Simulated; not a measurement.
Input (PBE/def2-TZVP):

Input:
```yaml
crystal:
  periodic: [false, false, false]
  atoms:
    - {symbol: F, position_ang: [0.02722020, -1.74167924, 0.81447315]}
    - {symbol: H, position_ang: [-0.27119513, -0.90320344, 0.48307329]}
    - {symbol: C, position_ang: [0.58424244, 1.23050143, -0.57894731]}
    - {symbol: O, position_ang: [-0.61895812, 0.56120062, -0.17895063]}
    - {symbol: H, position_ang: [1.09338188, 0.69139374, -1.38099268]}
    - {symbol: H, position_ang: [1.22890241, 1.25398798, 0.29629386]}
    - {symbol: H, position_ang: [0.37196408, 2.25360901, -0.89522092]}
    - {symbol: H, position_ang: [-1.22182479, 0.50671241, -0.92812297]}
basis:
  gaussian:
    orbitals: def2-TZVP
hamiltonian:
  xc: {name: PBE}
relax: {f_tol: 0.003, max_steps: 100}
```

Output:

```
Functional definition: PBE
integrals: 0.03 GiB planned
707 factors; their error is unknown
mean field: 0.30 GiB planned
mean field evaluation 1: about -5871.0661 eV, gradient 6.6e1 eV
mean field evaluation 2: about -5857.5253 eV, gradient 1.1e2 eV
mean field evaluation 4: about -5878.6601 eV, gradient 6.5e0 eV
mean field evaluation 8: about -5878.7091 eV, gradient 4.1e-1 eV
mean field -5878.70924567 eV, -216.0385800461 hartree, gradient 4.5e-5 eV, S^2 0.000000; 0 other end points of the search recorded, 0 dependent functions left out
the calculation of the forces begins
reference -5878.70927506 eV, -216.0385811261 hartree; 14, 14 occupied and 109, 109 virtual orbitals, 707 factors
relax step   1: F+E_penalty+E_count = -5878.70924567 eV  Δ(F+E_penalty+E_count) = +0.000e0 eV  max|allowed force component| = 4.735e-1 eV/Å  Δτ_max = 0.0000 Å  (25 SCF iters, accepted)
these checks for a lower state are left out or cut short: starts, cluster_reference, orbital_swaps, neighbouring_geometries, increment
integrals: 0.03 GiB planned
707 factors; their error is unknown
mean field: 0.30 GiB planned
mean field evaluation 16: about -5878.7386 eV, gradient 1.0e0 eV
mean field -5878.71812645 eV, -216.0389064087 hartree, gradient 1.7e-5 eV, S^2 0.000000; 0 other end points of the search recorded, 0 dependent functions left out
the calculation of the forces begins
reference -5878.71815590 eV, -216.0389074912 hartree; 14, 14 occupied and 109, 109 virtual orbitals, 707 factors
relax step   2: F+E_penalty+E_count = -5878.71812645 eV  Δ(F+E_penalty+E_count) = -8.881e-3 eV  max|allowed force component| = 1.778e-1 eV/Å  Δτ_max = 0.0115 Å  (31 SCF iters, accepted)
these checks for a lower state are left out or cut short: starts, cluster_reference, orbital_swaps, neighbouring_geometries, increment
integrals: 0.03 GiB planned
707 factors; their error is unknown
mean field: 0.30 GiB planned
mean field -5878.71985352 eV, -216.0389698775 hartree, gradient 1.8e-5 eV, S^2 0.000000; 0 other end points of the search recorded, 0 dependent functions left out
the calculation of the forces begins
reference -5878.71988296 eV, -216.0389709593 hartree; 14, 14 occupied and 109, 109 virtual orbitals, 707 factors
relax step   3: F+E_penalty+E_count = -5878.71985352 eV  Δ(F+E_penalty+E_count) = -1.727e-3 eV  max|allowed force component| = 3.615e-2 eV/Å  Δτ_max = 0.0185 Å  (30 SCF iters, accepted)
these checks for a lower state are left out or cut short: starts, cluster_reference, orbital_swaps, neighbouring_geometries, increment
integrals: 0.03 GiB planned
707 factors; their error is unknown
mean field: 0.30 GiB planned
mean field evaluation 32: about -5878.7199 eV, gradient 4.1e-1 eV
mean field -5878.72004262 eV, -216.0389768269 hartree, gradient 1.9e-5 eV, S^2 0.000000; 0 other end points of the search recorded, 0 dependent functions left out
the calculation of the forces begins
reference -5878.72007202 eV, -216.0389779071 hartree; 14, 14 occupied and 109, 109 virtual orbitals, 707 factors
relax step   4: F+E_penalty+E_count = -5878.72004262 eV  Δ(F+E_penalty+E_count) = -1.891e-4 eV  max|allowed force component| = 2.557e-2 eV/Å  Δτ_max = 0.0173 Å  (30 SCF iters, accepted)
these checks for a lower state are left out or cut short: starts, cluster_reference, orbital_swaps, neighbouring_geometries, increment
integrals: 0.03 GiB planned
707 factors; their error is unknown
mean field: 0.30 GiB planned
mean field -5878.72023859 eV, -216.0389840285 hartree, gradient 1.9e-5 eV, S^2 0.000000; 0 other end points of the search recorded, 0 dependent functions left out
the calculation of the forces begins
reference -5878.72026796 eV, -216.0389851077 hartree; 14, 14 occupied and 109, 109 virtual orbitals, 707 factors
relax step   5: F+E_penalty+E_count = -5878.72023859 eV  Δ(F+E_penalty+E_count) = -1.960e-4 eV  max|allowed force component| = 1.426e-2 eV/Å  Δτ_max = 0.0123 Å  (31 SCF iters, accepted)
these checks for a lower state are left out or cut short: starts, cluster_reference, orbital_swaps, neighbouring_geometries, increment
integrals: 0.03 GiB planned
707 factors; their error is unknown
mean field: 0.30 GiB planned
mean field -5878.72026324 eV, -216.0389849342 hartree, gradient 1.9e-5 eV, S^2 0.000000; 0 other end points of the search recorded, 0 dependent functions left out
the calculation of the forces begins
reference -5878.72029259 eV, -216.0389860131 hartree; 14, 14 occupied and 109, 109 virtual orbitals, 707 factors
relax step   6: F+E_penalty+E_count = -5878.72026324 eV  Δ(F+E_penalty+E_count) = -2.465e-5 eV  max|allowed force component| = 4.341e-3 eV/Å  Δτ_max = 0.0080 Å  (31 SCF iters, accepted)
these checks for a lower state are left out or cut short: starts, cluster_reference, orbital_swaps, neighbouring_geometries, increment
integrals: 0.03 GiB planned
707 factors; their error is unknown
mean field: 0.30 GiB planned
mean field -5878.72027523 eV, -216.0389853750 hartree, gradient 1.9e-5 eV, S^2 0.000000; 0 other end points of the search recorded, 0 dependent functions left out
the calculation of the forces begins
reference -5878.72030458 eV, -216.0389864535 hartree; 14, 14 occupied and 109, 109 virtual orbitals, 707 factors
relax step   7: F+E_penalty+E_count = -5878.72027523 eV  Δ(F+E_penalty+E_count) = -1.199e-5 eV  max|allowed force component| = 2.908e-3 eV/Å  Δτ_max = 0.0073 Å  (31 SCF iters, accepted)
integrals: 0.03 GiB planned
707 factors; their error is unknown
mean field: 0.30 GiB planned
mean field evaluation 64: about -5878.7203 eV, gradient 1.9e-5 eV
mean field -5878.72027523 eV, -216.0389853750 hartree, gradient 1.9e-5 eV, S^2 0.000000; 1 other end points of the search recorded, 0 dependent functions left out
the calculation of the forces begins
reference -5878.72030458 eV, -216.0389864535 hartree; 14, 14 occupied and 109, 109 virtual orbitals, 707 factors
Total energy: -5878.72030458 eV, -216.0389864535 hartree
Atom 0 at     0.037423    -1.747014     0.752753 Å, force    -0.000129     0.001505    -0.000931 eV/Å
Atom 1 at    -0.268331    -0.881014     0.463824 Å, force    -0.000192    -0.002338     0.001416 eV/Å
Atom 2 at     0.581379     1.226867    -0.569431 Å, force    -0.002261     0.002908     0.002394 eV/Å
Atom 3 at    -0.634566     0.585710    -0.138130 Å, force     0.001175     0.000167    -0.002114 eV/Å
Atom 4 at     1.099111     0.638803    -1.343194 Å, force     0.000180    -0.000874    -0.000408 eV/Å
Atom 5 at     1.225021     1.293448     0.314989 Å, force    -0.000541    -0.000349    -0.001328 eV/Å
Atom 6 at     0.378008     2.241736    -0.943474 Å, force     0.001200    -0.000892    -0.000109 eV/Å
Atom 7 at    -1.224312     0.493985    -0.905732 Å, force     0.000569    -0.000126     0.001080 eV/Å
Dipole moment:    -0.065570     0.678081    -0.551617 e Å
```
